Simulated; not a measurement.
Reactions of CH$_{6}$NSbSi (`C=N[SiH2][SbH2]`).

Calculated with an electronic-structure code (gas phase, PBE0-D4/def2-TZVP geometries, no zero-point term in ΔE). CBS: MP2 limit from def2 TZ/QZ plus the TZ coupled-cluster correction, frozen cores. This one scheme is used for every species. Functionals use def2-TZVPP. Elements past krypton have def2 core potentials. For Sb outer-core shells are correlated without core-valence functions, which leaves a few kJ/mol of doubt a bond. Each species was taken in one conformer, which may not be the lowest.

```json
{"reaction": "`C=N[SiH2][SbH2]` + `CC` → `CC[SiH2][SbH2]` + `C=N`", "B2PLYP (kJ/mol)": "52", "CCSD/CBS(def2) (kJ/mol)": "45", "CCSD(T)/CBS(def2) (kJ/mol)": "45"}
{"reaction": "`C=N[SiH2][SbH2]` + CH₃NH₂ → `C=N[SiH2]NC` + `[SbH3]`", "B2PLYP (kJ/mol)": "-26", "CCSD/CBS(def2) (kJ/mol)": "-23", "CCSD(T)/CBS(def2) (kJ/mol)": "-20"}
{"reaction": "`C=N[SiH2][SbH2]` + `CNBO` → `O[BH][SbH2]` + `C=N[SiH2]NC`", "B2PLYP (kJ/mol)": "101", "CCSD/CBS(def2) (kJ/mol)": "98", "CCSD(T)/CBS(def2) (kJ/mol)": "99"}
{"reaction": "`C=N[SiH2][SbH2]` + HCl → `C=N[SiH2]Cl` + `[SbH3]`", "B2PLYP (kJ/mol)": "-78", "CCSD/CBS(def2) (kJ/mol)": "-73", "CCSD(T)/CBS(def2) (kJ/mol)": "-70"}
```

Largest T1 diagnostic: 0.015, for `O[BH][SbH2]`.

Wall times of runs on species here (2 to 13 atoms): PBE0-D4/def2-TZVPP single point (11 runs), 0.2 to 3.5 s each; CCSD(T)/def2-TZVPP single point (11 runs), 0.25 s to 3.1 min each. They ran on 2 to 4 threads of various AMD EPYC, Arm Neoverse and Intel Xeon processors (where recorded). Some hosts were shared with other jobs. The program was a development build.
